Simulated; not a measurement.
Isolated molecules relaxed with PBE0-D4/def2-TZVP; ΔE leaves out vibrations. CBS: MP2 limit from def2 TZ/QZ plus the TZ coupled-cluster correction, frozen cores. DFT in def2-TZVPP. One conformer a species, not always the lowest.

`CB(N)[SiH2]O` + `OCF` → `O[SiH2]OCF` + `CBN`  (cleavage of the Si–B bond)

CCSD(T)/CBS gives -1.37 eV.

(1) Another level gave -1.40 eV. Which?
A. ωB97X-V/def2-TZVPP
B. PBE0-D4/def2-TZVPP
C. ωB97M-V/def2-TZVPP
D. PBE/def2-TZVPP

Largest T1 diagnostic among the species: 0.012.

Results:

(1) C. ωB97M-V -1.40, PBE -1.16, ωB97X-V -1.36, PBE0-D4 -1.22 eV.

In def2-TZVPP, CCSD(T) changes the Hartree–Fock value by +0.25 eV (the triples alone add +0.03 eV) and MP2 changes it by +0.19 eV. From PBE to PBE0 (25 % exact exchange), in def2-TZVPP and without D4, ΔE moves by −0.08 eV.

CCSD(T)/CBS has its own doubt, a few kJ/mol and more with outer-core shells, so smaller differences from it don't rank the levels.

Wall times of runs on species here: CCSD(T)/def2-TZVPP single point (4 runs), 7.5 s to 3.9 min each. They ran on 2 to 4 threads of Arm Neoverse N1 or Arm Neoverse V1 (where recorded). Some shared hosts; development build.
